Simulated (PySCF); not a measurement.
Compound: C₃HF₂N₂ (charge -1).
InChI=1S/C3HF2N2/c4-2-1-6-3(5)7-2/h1H/q-1

The closed-shell ground state was solved at several levels (PySCF, density fitting, gas phase, non-relativistic). Isolated species at its PBE0-D3(BJ)/def2-SVP geometry, gas phase. The geometry's basis has no diffuse functions, a weakness for an anion. No diffuse functions stand in pcJ-1, pcSseg-1 and pcSseg-2, which bears on an anion's orbital energies.

| level | basis functions | total energy (Eh) | HOMO (eV) | LUMO (eV) | gap (eV) |
| --- | --- | --- | --- | --- | --- |
| B3LYP/pcJ-1 | 199 | -424.1410 | -0.44 | 6.40 | 6.84 |
| wB97X-D/pcSseg-2 | 266 | -424.1787 | -2.66 | 6.67 | 9.33 |
| PBE0/pcSseg-1 | 124 | -423.6621 | -0.67 | 6.74 | 7.41 |

What might CAM-B3LYP/def2-SVPD (154 basis functions) give for the same quantities?

Total energy -423.7090 Eh, HOMO -2.25 eV, LUMO 5.54 eV, gap 7.79 eV.

Over all these levels, which gives the widest orbital gap and which the narrowest?

wB97X-D/pcSseg-2 (range-separated hybrid) has the widest, 9.33 eV, and B3LYP/pcJ-1 (global hybrid, 20 % exact exchange) the narrowest, 6.84 eV. Functional and basis both differ between the two, so the spread mixes both effects.

The pairwise dispersion term of wB97X-D wasn't added to the energies; at a given geometry it leaves orbitals and properties as they are.

Wall-clock times with 8 atoms in the input: PBE0/pcSseg-1 NMR shielding, 7.8 s; B3LYP/pcJ-1 indirect spin-spin coupling, 27 s; wB97X-D/pcSseg-2 NMR shielding, 37 s; TDDFT CAM-B3LYP/def2-SVPD, 46 s. They ran on one thread (processor not recorded). The times give a sense of scale, and aren't a controlled comparison.
